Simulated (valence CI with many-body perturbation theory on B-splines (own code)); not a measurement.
## Valence orbitals of At64+

Calculated by relativistic CI+MBPT: three valence electrons over a frozen Dirac-Fock core [Ar], radial functions for each j: 9 s, 9 p, 10 d, 8 f, 5 g, 3 h, 1 i, with the one-electron correlation potential Σ1, the two-electron term Σ2, the three-electron term Σ3, Breit, model QED; selected CI, second order for the rest (own B-spline code, finite nucleus).

The last digits are not significant, and no measured levels were compared; by estimate large intervals hold to a few tenths of a per cent, small ones and those within an open d or f shell to about a per cent. The list stops below the first excitations out of the core. Only levels of the ground parity were solved; by the run's estimate the other parity begins above the list, which can be wrong where configurations are misplaced.

These are the spectroscopic orbitals of the CI (the correlating ones are not listed), shaped by the core and the other valence electrons. h is the expectation value of the core's Dirac-Fock operator, without the valence repulsion; Σ1 is computed up to l = 3 at one energy for each symmetry, that of its lowest orbital but kept below the first core excitation, so for empty shells it is not the orbital's own correlation shift; Breit and QED include the response of the core.

| Orbital | h (hartree) | Σ1 (cm⁻¹) | Breit (cm⁻¹) | QED (cm⁻¹) | ⟨r⟩ (bohr) |
| --- | --- | --- | --- | --- | --- |
| 4s1/2 | -169.76 | -9095 | 29436 | 23308 | 0.3017 |
| 5s1/2 | -104.42 | -3496 | 14033 | 11414 | 0.4900 |
| 6s1/2 | -70.678 | -1757 | 7646 | 6378 | 0.7251 |
| 4p1/2 | -165.81 | -11833 | 47132 | 2186 | 0.2946 |
| 5p1/2 | -102.46 | -4267 | 22922 | 1099 | 0.4853 |
| 6p1/2 | -69.569 | -2106 | 12560 | 622 | 0.7226 |
| 4p3/2 | -156.2 | -10537 | 25424 | 3766 | 0.3142 |
| 5p3/2 | -97.75 | -4035 | 12600 | 1899 | 0.5096 |
| 6p3/2 | -66.918 | -2034 | 7887 | 1080 | 0.7520 |
| 3d3/2 | -278.44 | -22863 | 55799 | -3367 | 0.1383 |
| 4d3/2 | -150.98 | -11880 | 21774 | -939 | 0.2938 |
| 5d3/2 | -95.226 | -4571 | 10643 | -413 | 0.4936 |
| 3d5/2 | -272.91 | -19741 | 30318 | -396 | 0.1425 |
| 4d5/2 | -148.83 | -10929 | 11755 | 145 | 0.2990 |
| 5d5/2 | -94.146 | -4127 | 5696 | 122 | 0.5000 |
| 4f5/2 | -144.26 | -30751 | 3969 | -855 | 0.2626 |
| 5f5/2 | -92.027 | -11658 | 1718 | -398 | 0.4670 |
| 4f7/2 | -143.43 | -22490 | 684 | -344 | 0.2651 |
| 5f7/2 | -91.588 | -8611 | 434 | -138 | 0.4700 |
| 5g7/2 | -90.352 |  | 396 | -136 | 0.4172 |
| 5g9/2 | -90.133 |  | -24.5 | -3.0 | 0.4189 |

Among the shells of the start configuration 3d3, Σ1 is largest in size for 3d3/2, where it is 0.037 % of h.

Lowest root of each symmetry, sizes in configuration state functions:

```
   J  Parity  Roots  Reference  Variational  Second order  Change by selected CI (cm⁻¹)  Change by second order (cm⁻¹)
 1/2    even      2         43         3419           797                         -7001                             -1
 3/2    even      4         71         6200          5325                         -7183                             -1
 5/2    even      4         79         7583          5823                         -5178                             -1
 7/2    even      3         66         7604          2071                         -6305                             -2
 9/2    even      2         49         6617          2042                         -6159                             -1
11/2    even      1         25         4710          2158                         -6268                             -2
```

The run behind this needed 41 s on one thread of Arm Neoverse V1. The host was shared, so the time is rough.
